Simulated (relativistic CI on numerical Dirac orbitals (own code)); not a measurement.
## Forbidden lines of Db58+

Computed by Dirac-Coulomb-Breit CI, separate exchange-only KLI orbitals for each configuration, a model potential for QED, unscaled Slater integrals (own radial code, finite nucleus).

Configurations in the expansion (outside the closed core [Ar] 3d10): 4s2 4p6 4d10 4f, 4s2 4p6 4d9 4f2, 4s2 4p5 4d10 4f2, 4s2 4p6 4d10 5s, 4s2 4p4 4d10 4f3, 4s2 4p6 4d10 5p, 4s 4p6 4d10 4f2, 4s2 4p6 4d9 4f 5s, 4s2 4p6 4d8 4f2 5s, 4s2 4p6 4d10 5d, 4s2 4p6 4d9 5s2, 4s2 4p6 4d9 4f 5p, 4s2 4p6 4d10 5f, 4p6 4d10 4f3, 4s2 4p6 4d9 5s 5p, 4s2 4p6 4d10 5g. Levels of other configurations are missing.

```csv
λ vac (nm),Lower,Upper,Type,A (s⁻¹),gf,Branching (%)
3.0265,4s2 4p6 4d10 4f 2F°_5/2 [1],4s2 4p6 4d9 4f2 2P_1/2 [41],M2,7.31e+04,2.01e-08,20.2
3.1402,4s2 4p6 4d10 4f 2F°_5/2 [1],4s2 4p6 4d9 4f2 4D_1/2 [30],M2,4.69e+05,1.39e-07,62.2
3.1741,4s2 4p6 4d10 4f 2F°_7/2 [2],4s2 4p6 4d9 4f2 2H_11/2 [50],M2,1.69e+05,3.06e-07,26.7
3.3055,4s2 4p6 4d10 4f 2F°_7/2 [2],4s2 4p6 4d9 4f2 2H_11/2 [39],M2,1.17e+04,2.30e-08,16.3
24.245,4s2 4p6 4d9 4f2 2K_13/2 [6],4s2 4p6 4d9 4f2 2I_13/2 [38],M1,1.69e+04,2.08e-06,49.5
25.014,4s2 4p6 4d9 4f2 4H_9/2 [7],4s2 4p6 4d9 4f2 2H_11/2 [39],M1,2.60e+04,2.93e-06,36.2
29.509,4s2 4p6 4d9 4f2 4P_1/2 [12],4s2 4p6 4d9 4f2 2P_1/2 [41],M1,2.17e+05,5.65e-06,59.9
30.638,4s2 4p6 4d9 4f2 4H_9/2 [7],4s2 4p6 4d9 4f2 4H_11/2 [32],M1,4.55e+04,7.69e-06,15.2
32.017,4s2 4p6 4d9 4f2 4F_9/2 [17],4s2 4p6 4d9 4f2 2H_11/2 [50],M1,9.75e+04,1.80e-05,15.5
32.874,4s2 4p6 4d9 4f2 4K_15/2 [16],4s2 4p6 4d9 4f2 4H_13/2 [48],M1,3.55e+04,8.05e-06,8.9
33.286,4s2 4p6 4d9 4f2 2K_13/2 [6],4s2 4p6 4d9 4f2 2H_11/2 [26],M1,3.76e+04,7.50e-06,18.0
33.925,4s2 4p6 4d9 4f2 2K_13/2 [6],4s2 4p6 4d9 4f2 4I_13/2 [25],M1,1.04e+05,2.52e-05,33.4
34.474,4s2 4p6 4d9 4f2 4H_11/2 [19],4s2 4p6 4d9 4f2 2H_11/2 [50],M1,1.11e+05,2.37e-05,17.5
35.561,4s2 4p6 4d9 4f2 4H_11/2 [19],4s2 4p6 4d9 4f2 4H_13/2 [48],M1,1.31e+05,3.49e-05,33.1
35.682,4s2 4p6 4d9 4f2 4H_9/2 [7],4s2 4p6 4d9 4f2 2H_11/2 [26],M1,3.64e+04,8.34e-06,17.5
36.039,4s2 4p6 4d9 4f2 4H_13/2 [21],4s2 4p6 4d9 4f2 2H_11/2 [50],M1,5.37e+04,1.26e-05,8.5
37.228,4s2 4p6 4d9 4f2 4H_13/2 [21],4s2 4p6 4d9 4f2 4H_13/2 [48],M1,1.39e+05,4.05e-05,35.1
37.356,4s2 4p6 4d9 4f2 2K_13/2 [6],4s2 4p6 4d9 4f2 4H_13/2 [21],M1,3.27e+04,9.57e-06,26.5
37.826,4s2 4p6 4d10 4f 2F°_5/2 [1],4s2 4p6 4d10 4f 2F°_7/2 [2],M1,2.11e+05,3.63e-05,100.0
37.930,4s2 4p6 4d9 4f2 4K_15/2 [16],4s2 4p6 4d9 4f2 4K_17/2 [45],M1,2.97e+05,1.15e-04,84.5
38.010,4s2 4p6 4d9 4f2 4I_11/2 [9],4s2 4p6 4d9 4f2 2H_11/2 [26],M1,1.34e+05,3.48e-05,64.2
38.498,4s2 4p6 4d9 4f2 2H_9/2 [22],4s2 4p6 4d9 4f2 2H_11/2 [50],M1,1.31e+05,3.50e-05,20.8
38.845,4s2 4p6 4d9 4f2 4I_11/2 [9],4s2 4p6 4d9 4f2 4I_13/2 [25],M1,2.08e+05,6.59e-05,66.6
41.162,4s2 4p6 4d9 4f2 2H_9/2 [13],4s2 4p6 4d9 4f2 4H_11/2 [32],M1,2.25e+05,6.85e-05,75.1
42.393,4s2 4p6 4d9 4f2 2H_11/2 [26],4s2 4p6 4d9 4f2 4H_13/2 [48],M1,5.17e+04,1.95e-05,13.0
42.565,4s2 4p6 4d9 4f2 4H_9/2 [7],4s2 4p6 4d9 4f2 4H_11/2 [19],M1,1.86e+05,6.06e-05,94.4
43.082,4s2 4p6 4d9 4f2 2K_13/2 [6],4s2 4p6 4d9 4f2 4K_15/2 [16],M1,2.70e+05,1.20e-04,100.0
43.410,4s2 4p6 4d9 4f2 4I_11/2 [9],4s2 4p6 4d9 4f2 4H_13/2 [21],M1,9.01e+04,3.56e-05,73.2
43.643,4s2 4p6 4d9 4f2 4G_7/2 [11],4s2 4p6 4d9 4f2 4G_9/2 [28],M1,1.85e+05,5.28e-05,7.0
48.381,4s2 4p6 4d9 4f2 2L_17/2 [23],4s2 4p6 4d9 4f2 4K_17/2 [45],M1,5.39e+04,3.40e-05,15.3
```

Terms are leading LS components. Brackets give the number of a level in order of energy, since labels repeat. The list gives strong lines, with weight on those to low levels, among the lowest 200 of 1911 levels, so that lines to higher ones, which can be the strongest, are missing. Levels whose partners in the same complex of configurations lie outside the list can be far off, and so can their lines. Rates are taken at the computed energies, electric ones in the length gauge.

At this charge energies of transitions that change n are usually good to better than 1 %, and those within a shell (Δn = 0) to a few per cent.

LS names give the leading component of a level, which can be under half, so a name can repeat, a term be missing and a line seem to break the LS rules.

The calculation behind this took 1.3 s of wall time on one thread (processor not recorded).
